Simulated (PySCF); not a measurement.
CH2Cl, SMILES [CH2]Cl (connectivity only; charge and spin as stated), charge +1, multiplicity 1. Atoms are numbered in the order given.

```xyz
4

C      0.0000     0.0000     1.0411
Cl     0.0000     0.0000    -0.5527
H      0.0000     0.9502     1.5743
H      0.0000    -0.9502     1.5743
```
Charge +1, spin multiplicity 1.

The structure is a stationary point at B3LYP-D3(BJ)/def2-TZVP. The multiplicity is an assumed one; other spin states were not compared. The isomer is the one that the SMILES or the coordinates give; other isomers of the formula were not compared.

Computed with CAM-B3LYP/def2-TZVPD run with PySCF.

Mulliken values depend strongly on the basis, most of all with diffuse functions as here. ESP charges are fitted to the potential on shells at 1.4 to 2.0 van der Waals radii. Atomic charges (e):

```tsv
atom	Mulliken	ESP fit	IAO	meta-Löwdin
C1	-0.03	0.02	[?]	0.07
Cl2	0.28	0.46	[?]	0.48
H3	0.37	0.26	[?]	0.23
H4	0.37	0.26	[?]	0.23
```

What belongs in the gaps? (An estimate is asked for; the answer gives what the named calculation found.)


- C1, IAO: -0.02
- Cl2, IAO: 0.49
- H3, IAO: 0.26
- H4, IAO: 0.26
